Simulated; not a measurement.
Species: C4 (charge 0, triplet). SMILES: [C][C][C][C]
Geometry from a B3LYP-D3(BJ)/def2-TZVP optimisation:
```xyz
4

C      0.0000     0.0000    -1.9483
C      0.0000     0.0000    -0.6434
C      0.0000     0.0000     0.6434
C      0.0000     0.0000     1.9483
```
Charge 0, spin multiplicity 3.

Wanted: atomisation energy (electronic, to ground-state atoms), in kJ/mol. Cores are frozen in MP2, double hybrids, RPA and coupled cluster. Open shells: UHF or UKS. Spin-orbit coupling is left out. Non-relativistic. CBS(X,Y): correlation extrapolated as X^-3; Hartree-Fock from the larger set. [CCSD(T)-MP2]/basis is that difference in the basis named.

```csv
level,program,atomisation energy (kJ/mol)
SVWN5/def2-TZVPD,unnamed code,2239.1
PBE0/6-31G*,unnamed code,1892.2
PBE0-D4/def2-TZVPD,unnamed code + dftd4,1909.5
PBE0/def2-TZVP,unnamed code,1903.7
```

Task: Estimate the value at RI-MP2/CBS(aug-cc-pVTZ,aug-cc-pVQZ)+[CCSD(T)-MP2]/aug-cc-pVTZ as computed with an electronic-structure code.

Result: 1809.4 kJ/mol
